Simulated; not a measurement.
Reactions of `CO[Si](N)(F)Cl`.

Isolated molecules relaxed with PBE0-D4/def2-TZVP; ΔE leaves out vibrations. CCSD(T)/CBS adds triple-zeta CCSD(T) − MP2 to the extrapolated MP2 energy (def2 sets, frozen cores). This one scheme is used for every species, atoms too. DFT in def2-TZVPP. Open shells (•) are unrestricted, without spin–orbit coupling. Spin–orbit coupling would lower the free atoms: a little for C, Cl, F, O, Si. Bonds to Se are less sure, by a few kJ/mol each and by 10 to 20 or more in all where they break to atoms, as the def2 sets lack core-valence functions. Scalar relativity is left out up to krypton. Each species was taken in one conformer, which may not be the lowest.

| reaction | r2SCAN-D4 (eV) | CCSD(T)/CBS(def2) (eV) |
| --- | --- | --- |
| `CO[Si](N)(F)Cl` + HCl → `N[Si](F)(Cl)Cl` + CH₃OH | 0.19 | 0.21 |
| `CO[Si](N)(F)Cl` → Cl• + `CO[Si](N)F`• | 5.14 | 5.30 |
| `CO[Si](N)(F)Cl` + H₂Se → `CO[Si](F)(Cl)[SeH]` + NH₃ | 0.15 | 0.14 |
| `CO[Si](N)(F)Cl` + NH₃ → `N[Si](N)(F)Cl` + CH₃OH | 0.43 | 0.43 |
| `CO[Si](N)(F)Cl` + CH₄ → `CO[Si](C)(N)F` + HCl | 1.13 | 1.08 |
| `CO[Si](N)(F)Cl` + HCl → `CO[Si](F)(Cl)Cl` + NH₃ | -0.27 | -0.25 |
| `CO[Si](N)(F)Cl` → `F[Si]Cl` + `CON` | 5.84 | 5.79 |
| `CO[Si](N)(F)Cl` + H₂ → `N[SiH](F)Cl` + CH₃OH | 1.08 | 1.03 |
| `CO[Si](N)(F)Cl` + H–F → `CO[Si](N)(F)F` + HCl | -0.54 | -0.52 |
| `CO[Si](N)(F)Cl` → C• + Cl• + F• + 5 H• + N• + O• + Si• | 44.57 | 44.69 |

Largest T1 diagnostic: 0.014, for `F[Si]Cl`.

Wall-clock times of runs on species here (2 to 14 atoms): PBE0-D4/def2-TZVPP single point (18 runs), 0.05 to 6.5 s each on 2 to 4 threads, plus one NVIDIA H100 GPU for 2 of the runs; PBE0-D4/def2-TZVP vibrational analysis (15 runs), 0.15 s to 2.9 min each on 2 to 4 threads. They ran on various AMD EPYC, Arm Neoverse and Intel Xeon processors (where recorded). Some hosts and some GPUs were shared, and the program was a development build.
